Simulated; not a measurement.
The numbers below are computed, except where a source is named.
Np11+, 82 electrons, occupied as [Hg] 6p2.

Level of theory: Dirac Kohn-Sham, LB94 model potential, spin-unpolarised, spherical densities, finite nucleus; open shells fill j = l - 1/2 first; Fermi nuclear charge, rms radius 5.7436 fm (a radial shooting solver on a logarithmic mesh with Libxc functionals).

Energy parts (Ry):
part                    energy
kinetic             71130.3833
electron-nucleus  -148290.6390
Hartree             20462.7367
(The LB94 potential has no energy functional, so no total or exchange-correlation energy is given.)

Orbitals (lengths in bohr, moments of r in powers of bohr):
orbital  occ.  eigenvalue (Ry)      <r>
1s1/2       2        -8766.415  0.01343
2s1/2       2        -1656.465  0.05553
2p1/2       2        -1601.329  0.04483
2p3/2       4        -1302.363  0.05521
3s1/2       2        -430.2202   0.1446
3p1/2       2        -404.4459   0.1356
3p3/2       4        -335.4265   0.1542
3d3/2       4        -293.7049   0.1329
3d5/2       6        -279.7675   0.1384
4s1/2       2        -120.2200   0.3146
4p1/2       2        -108.4738   0.3123
4p3/2       4        -90.46523   0.3491
4d3/2       4        -71.47524   0.3451
4d5/2       6        -68.16306   0.3560
4f5/2       6        -43.24255   0.3432
4f7/2       8        -42.36265   0.3485
5s1/2       2        -36.91780   0.6475
5p1/2       2        -32.25877   0.6705
5p3/2       4        -27.75701   0.7469
5d3/2       4        -20.79269   0.8203
5d5/2       6        -20.09659   0.8444
6s1/2       2        -15.20646    1.284
6p1/2       2        -13.53867    1.365
6p3/2       0        -12.34277    1.491

The highest occupied level is 6p1/2 at -184.20 eV. The electron density at the nucleus is 6.764e+06 e/bohr^3. Summed over all electrons, <r^2> = 24.93 bohr^2, which gives a Langevin (diamagnetic) susceptibility term of -19.7 x 10^-6 cm^3/mol.

Cost: the calculation behind this took 0.35 s (wall time) on one thread (processor not recorded).
